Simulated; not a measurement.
`[OH][SnH]1[CH2][S]1` + NH₃ → `[NH2][SnH]1[CH2][S]1` + H₂O  (ligand exchange at the Sn–O bond)

Calculated with an electronic-structure code (gas phase, PBE0-D4/def2-TZVP geometries, no zero-point term in ΔE). CCSD(T)/CBS is the MP2 limit (def2-TZVPP, def2-QZVPP) plus CCSD(T) − MP2 in def2-TZVPP, frozen cores. This one scheme is used for every species. Functionals use def2-TZVPP. B3LYP here is the variant with VWN-RPA as its local correlation; programs differ in this. Elements past krypton have def2 core potentials. For Sn outer-core shells are correlated without core-valence functions, which leaves a few kJ/mol of doubt a bond. One conformer a species, not always the lowest.

```json
{"level": "PBE-D4", "ΔE (kcal/mol)": "5.2", "difference from CCSD(T)/CBS": "0.8"}
{"level": "r2SCAN-D4", "ΔE (kcal/mol)": "5.8", "difference from CCSD(T)/CBS": "1.4"}
{"level": "ωB97M-V", "ΔE (kcal/mol)": "5.1", "difference from CCSD(T)/CBS": "0.7"}
{"level": "B2PLYP", "ΔE (kcal/mol)": "5.6", "difference from CCSD(T)/CBS": "1.2"}
{"level": "r2SCAN", "ΔE (kcal/mol)": "5.9", "difference from CCSD(T)/CBS": "1.5"}
{"level": "PBE0", "ΔE (kcal/mol)": "4.8", "difference from CCSD(T)/CBS": "0.4"}
{"level": "B3LYP", "ΔE (kcal/mol)": "6.0", "difference from CCSD(T)/CBS": "1.6"}
{"level": "MP2/def2-TZVPP", "ΔE (kcal/mol)": "3.9", "difference from CCSD(T)/CBS": "-0.5"}
{"level": "SCS-MP2/def2-TZVPP", "ΔE (kcal/mol)": "4.6", "difference from CCSD(T)/CBS": "0.2"}
{"level": "CCSD/def2-TZVPP", "ΔE (kcal/mol)": "4.3", "difference from CCSD(T)/CBS": "-0.1"}
{"level": "HF/def2-QZVPP", "ΔE (kcal/mol)": "5.7", "difference from CCSD(T)/CBS": "1.3"}
{"level": "MP2/def2-QZVPP", "ΔE (kcal/mol)": "4.1", "difference from CCSD(T)/CBS": "-0.3"}
{"level": "SCS-MP2/def2-QZVPP", "ΔE (kcal/mol)": "4.7", "difference from CCSD(T)/CBS": "0.3"}
{"level": "HF/CBS(def2)", "ΔE (kcal/mol)": "5.7", "difference from CCSD(T)/CBS": "1.3"}
{"level": "MP2/CBS(def2)", "ΔE (kcal/mol)": "4.1", "difference from CCSD(T)/CBS": "-0.3"}
{"level": "CCSD/CBS(def2)", "ΔE (kcal/mol)": "4.4", "difference from CCSD(T)/CBS": "0.0"}
{"level": "CCSD(T)/CBS", "ΔE (kcal/mol)": "4.4", "difference from CCSD(T)/CBS": "0"}
```

Largest T1 diagnostic among the species: 0.014.

From PBE to PBE0 (25 % exact exchange), in def2-TZVPP and without D4, ΔE moves by −0.8 kcal/mol. In def2-TZVPP, CCSD(T) changes the Hartree–Fock value by −1.3 kcal/mol (the triples alone add +0.0 kcal/mol) and MP2 changes it by −1.7 kcal/mol.

CCSD(T)/CBS has its own doubt, a few kJ/mol and more with outer-core shells, so smaller differences from it don't rank the levels.

Wall-clock times of runs on species here (3 to 9 atoms): B97M-V/def2-TZVPP single point (3 runs), 0.55 to 11 s each on 2 to 4 threads; PBE-D4/def2-TZVPP single point (4 runs), 0.25 to 4.1 s each on 2 to 4 threads; CCSD(T)/def2-QZVPP single point (2 runs), 1.4 to 10 s each on 2 threads; wB97M-V/def2-TZVPP single point (4 runs), 0.55 to 17 s each on 2 to 4 threads; PBE0-D4/def2-TZVP relaxation (4 runs), 0.8 to 43 s each on 2 to 4 threads; CCSD(T)/def2-TZVPP single point (4 runs), 0.3 s to 2.7 min each on 2 to 4 threads. They ran on various AMD EPYC and Arm Neoverse processors (where recorded). Some hosts were shared, so the times are rough. The program was a development build.
